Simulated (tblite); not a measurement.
Compound: C₂H₉NO₃Si₃.
Geometry (GFN2-xTB, Å), atoms numbered from 1 in this order:
```xyz
18
C2H9NO3Si3 angstrom
C     -3.7934   -0.2701    0.0293
N     -2.5435   -0.1509   -0.6528
C     -1.4647   -0.1144   -0.0082
Si     0.1957    0.0363   -0.8814
O      0.9102    1.4012   -0.3485
Si     2.3674    1.6496    0.3279
O      3.0869    0.2130    0.5728
Si     2.5831   -1.2997    0.2587
O      1.1039   -1.2337   -0.4124
H     -4.2955   -1.1650   -0.3411
H     -3.6987   -0.3250    1.1235
H     -4.4097    0.5882   -0.2416
H     -1.4736   -0.1749    1.0978
H      0.2066    0.0726   -2.3323
H      2.1186    2.2352    1.6351
H      3.1839    2.3649   -0.6380
H      2.4237   -1.9759    1.5362
H      3.4904   -1.8449   -0.7367
```

Calculated harmonic vibrations of the isolated species, GFN2-xTB (tblite), most abundant isotopes, no scaling. Against measured fundamentals such values can be off by several per cent, at times by over 20. Modes of hydrogen on silicon can be 10 to 20 % off. One conformer, not necessarily the lowest.

Harmonic wavenumbers (cm⁻¹): 38.6, 38.8, 72.7, 108.6, 112.7, 164.1, 199.3, 212.9, 257.7, 264.9, 311.8, 393.4, 437.1, 578.6, 580.5, 582.8, 603.3, 615.6, 630.9, 636.8, 637.5, 694.3, 765.7, 778.0, 782.8, 795.7, 818.2, 854.4, 938.5, 1032.5, 1041.7, 1047.5, 1077.5, 1128.9, 1314.3, 1383.0, 1454.2, 1469.0, 1727.7, 2326.0, 2333.7, 2346.8, 2350.5, 2365.4, 2730.4, 2871.1, 2984.3, 3000.4.

A = 2081, B = 576.3, C = 490.8 MHz; mass 178.989 u (most abundant isotopes); point group Cs, symmetry number 1.

**Question.** Zero-point energy?

**Answer.** ½Σν̃ = 24946 cm⁻¹ = 298.42 kJ/mol.

**Question.** Entropy at 298.15 K, 1 bar (ideal gas, RRHO, classical rotation)?

**Answer.** Translation 173.55, rotation 128.36, vibration 167.42: S = 469.3 J/(mol K).

**Question.** And Cp and H(298.15 K) − H(0)?

**Answer.** Cp = 195.33 J/(mol K), of which vibrations give 162.07 (their classical limit is 48 R = 399.1); H(298.15 K) − H(0) = 35.26 kJ/mol without the zero-point energy, 25.35 from vibrations.

**Question.** What must be added to the electronic energy to get the Gibbs energy at 298.15 K and 1 bar?

**Answer.** ZPE + [H(298.15 K) − H(0)] − T·S = 298.42 + 35.26 − 139.93 = 193.75 kJ/mol.

**Question.** How do the functions run with temperature in this model?

**Answer.** 
```json
{"T (K)": "150", "S (J/(mol K))": "363.4", "Cp (J/(mol K))": "120.0", "H − H(0) (kJ/mol)": "11.78", "G − H(0) (kJ/mol)": "-42.73", "ln q(vib)": "4.70"}
{"T (K)": "250", "S (J/(mol K))": "437.0", "Cp (J/(mol K))": "172.3", "H − H(0) (kJ/mol)": "26.40", "G − H(0) (kJ/mol)": "-82.84", "ln q(vib)": "8.25"}
{"T (K)": "400", "S (J/(mol K))": "532.7", "Cp (J/(mol K))": "236.1", "H − H(0) (kJ/mol)": "57.32", "G − H(0) (kJ/mol)": "-155.75", "ln q(vib)": "13.34"}
{"T (K)": "600", "S (J/(mol K))": "639.7", "Cp (J/(mol K))": "291.1", "H − H(0) (kJ/mol)": "110.47", "G − H(0) (kJ/mol)": "-273.34", "ln q(vib)": "19.68"}
{"T (K)": "900", "S (J/(mol K))": "768.0", "Cp (J/(mol K))": "340.8", "H − H(0) (kJ/mol)": "205.94", "G − H(0) (kJ/mol)": "-485.30", "ln q(vib)": "28.12"}
```

q(vib) and H(0) count from the zero-point level.

Hindered rotation and anharmonicity are outside this model. Other conformers, if any are populated, would add a mixing term that is left out.

The run took 0.75 s of wall time on an Arm Neoverse V2 with one thread, shared host. This covers the Hessian and the dipole derivatives.
